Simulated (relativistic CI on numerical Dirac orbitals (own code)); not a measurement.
## Inner-shell lines of Bk LXXII

Method of calculation: Dirac-Coulomb-Breit CI, separate exchange-only KLI orbitals for each configuration, model QED, valence Slater integrals scaled by 0.9 (own radial code, finite nucleus).

Configurations in the expansion (outside the closed core 1s2 2s2 3s2 3p6): 2p6 3d8, 2p5 3d9, 2p5 3d8 4s, 2p5 3d8 4d. Levels of other configurations are missing.

The table holds the strongest lines. The upper levels have an inner-shell vacancy. Auger decay, open to those above the ionisation limit, is not computed, and radiative decays to configurations outside the model are missing too. Absolute energies can be off by a few tenths of a per cent, and at this charge the scaling can make term splittings too narrow, so close lines can change order. LS names give the leading component, which can be well under half, for lower levels too. Brackets number the levels in order of energy.

| λ (Å) | Upper | Lower | A (s⁻¹) | gA (s⁻¹) |
| --- | --- | --- | --- | --- |
| 0.795057 | 2p5 3d9 1D°_2 [11] | 2p6 3d8 1D_2 [2] | 4.07e+15 | 2.04e+16 |
| 0.795031 | 2p5 3d9 3F°_4 [10] | 2p6 3d8 3F_4 [1] | 1.76e+15 | 1.59e+16 |
| 0.794351 | 2p5 3d9 3F°_3 [15] | 2p6 3d8 1G_4 [6] | 4.46e+15 | 3.12e+16 |
| 0.793868 | 2p5 3d9 3P°_1 [16] | 2p6 3d8 3P_2 [5] | 3.71e+15 | 1.11e+16 |
| 0.793855 | 2p5 3d9 3D°_2 [14] | 2p6 3d8 3F_3 [4] | 3.88e+15 | 1.94e+16 |
| 0.793714 | 2p5 3d9 3D°_3 [12] | 2p6 3d8 3F_4 [1] | 6.50e+15 | 4.55e+16 |
| 0.793458 | 2p5 3d9 1P°_1 [13] | 2p6 3d8 1D_2 [2] | 3.22e+15 | 9.66e+15 |
| 0.629155 | 2p5 3d8 4d 3F°_4 [127] | 2p6 3d8 3F_4 [1] | 8.59e+14 | 7.73e+15 |
| 0.628889 | 2p5 3d8 4d 3D°_3 [131] | 2p6 3d8 3F_4 [1] | 1.08e+15 | 7.59e+15 |
| 0.628323 | 2p5 3d8 4d 1H°_5 [271] | 2p6 3d8 1G_4 [6] | 1.00e+15 | 1.10e+16 |
| 0.628272 | 2p5 3d8 4d 3D°_3 [149] | 2p6 3d8 1D_2 [2] | 1.39e+15 | 9.71e+15 |
| 0.628253 | 2p5 3d8 4d 1G°_4 [272] | 2p6 3d8 1G_4 [6] | 1.41e+15 | 1.27e+16 |
| 0.62818 | 2p5 3d8 4d 3D°_3 [270] | 2p6 3d8 3P_2 [5] | 1.15e+15 | 8.07e+15 |
| 0.62812 | 2p5 3d8 4d 3G°_5 [142] | 2p6 3d8 3F_4 [1] | 9.90e+14 | 1.09e+16 |
| 0.62804 | 2p5 3d8 4d 3F°_3 [259] | 2p6 3d8 3F_3 [4] | 1.09e+15 | 7.60e+15 |
| 0.628032 | 2p5 3d8 4d 3F°_2 [322] | 2p6 3d8 3F_2 [8] | 2.04e+15 | 1.02e+16 |
| 0.627984 | 2p5 3d8 4d 3G°_3 [323] | 2p6 3d8 3F_2 [8] | 2.06e+15 | 1.44e+16 |
| 0.627822 | 2p5 3d8 4d 3H°_5 [280] | 2p6 3d8 1G_4 [6] | 8.35e+14 | 9.19e+15 |
| 0.6099 | 2p5 3d9 3P°_2 [328] | 2p6 3d8 3P_1 [7] | 2.18e+15 | 1.09e+16 |
| 0.609758 | 2p5 3d9 3F°_3 [329] | 2p6 3d8 1G_4 [6] | 4.72e+15 | 3.30e+16 |
| 0.609666 | 2p5 3d9 3P°_2 [328] | 2p6 3d8 3P_2 [5] | 2.82e+15 | 1.41e+16 |
| 0.609554 | 2p5 3d9 3F°_2 [330] | 2p6 3d8 3F_2 [8] | 3.64e+15 | 1.82e+16 |
| 0.609277 | 2p5 3d9 3P°_2 [328] | 2p6 3d8 3F_3 [4] | 2.27e+15 | 1.13e+16 |
| 0.609231 | 2p5 3d9 3F°_3 [329] | 2p6 3d8 3F_3 [4] | 2.01e+15 | 1.40e+16 |
| 0.608931 | 2p5 3d9 3D°_1 [331] | 2p6 3d8 3F_2 [8] | 6.06e+15 | 1.82e+16 |
| 0.503996 | 2p5 3d8 4d 3D°_3 [369] | 2p6 3d8 3F_4 [1] | 1.43e+15 | 1.00e+16 |
| 0.503996 | 2p5 3d8 4d 3F°_2 [377] | 2p6 3d8 1D_2 [2] | 1.57e+15 | 7.85e+15 |
| 0.503958 | 2p5 3d8 4d 3G°_5 [370] | 2p6 3d8 3F_4 [1] | 1.29e+15 | 1.41e+16 |
| 0.503953 | 2p5 3d8 4d 3G°_4 [411] | 2p6 3d8 3F_3 [4] | 1.01e+15 | 9.12e+15 |
| 0.503936 | 2p5 3d8 4d 3D°_3 [378] | 2p6 3d8 1D_2 [2] | 1.54e+15 | 1.08e+16 |
| 0.503936 | 2p5 3d8 4d 3F°_4 [371] | 2p6 3d8 3F_4 [1] | 1.46e+15 | 1.31e+16 |
| 0.503753 | 2p5 3d8 4d 3I°_5 [427] | 2p6 3d8 1G_4 [6] | 1.19e+15 | 1.30e+16 |
| 0.503589 | 2p5 3d8 4d 3F°_2 [479] | 2p6 3d8 3F_2 [8] | 1.50e+15 | 7.48e+15 |
| 0.503575 | 2p5 3d8 4d 3G°_4 [431] | 2p6 3d8 1G_4 [6] | 9.67e+14 | 8.71e+15 |
| 0.503475 | 2p5 3d8 4d 3G°_3 [481] | 2p6 3d8 3F_2 [8] | 1.18e+15 | 8.24e+15 |

Time and hardware: the run behind this took 1.8 s of wall time on one thread (processor not recorded).
